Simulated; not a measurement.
Species: Ru II. Configuration: [Kr] 4d7. Method: scalar-relativistic Kohn-Sham, r2SCAN, spin-polarised, spherical densities, finite nucleus; open shells are filled with parallel spins first (spin-orbit coupling, left out, can overturn this in heavy ions); meta-GGA in the generalised Kohn-Sham scheme; Fermi nuclear charge, rms radius 4.4809 fm; computed with a radial shooting solver on a logarithmic mesh with Libxc functionals.

Local quantities along the radius. ELF = 1/(1 + alpha^2) is the electron localisation function; alpha = (tau - tau_W)/tau_unif compares the Pauli kinetic energy density with that of the uniform gas (summed over spins). tau is taken from the large components.

r (bohr),ELF,alpha
0.001966,1.000,0.02239
0.002581,0.999,0.02345
0.003388,0.999,0.02536
0.004447,0.999,0.02851
0.005837,0.999,0.03361
0.007662,0.998,0.04205
0.01006,0.997,0.05666
0.0132,0.993,0.08382
0.01733,0.981,0.1391
0.02274,0.936,0.2624
0.02985,0.768,0.5500
0.03918,0.449,1.107
0.05143,0.309,1.496
0.06751,0.462,1.079
0.08932,0.714,0.6331
0.1172,0.755,0.5692
0.1539,0.512,0.9761
0.202,0.290,1.566
0.2651,0.539,0.9244
0.348,0.768,0.5502
0.4568,0.687,0.6748
0.5996,0.237,1.796
0.787,0.339,1.396
1.033,0.745,0.5847
1.356,0.698,0.6582
1.78,0.446,1.115
2.336,0.195,2.030
3.066,0.065,3.778
4.025,0.013,8.708
5.283,0.001,29.22

On this mesh the ELF has minima near r = 0.051, 0.20, 0.69 bohr, which separate the shells, and maxima near 0.10 (0.76), 0.40 (0.77), 1.2 (0.76).

The run behind this took 0.16 s of wall time on one thread (processor not recorded).
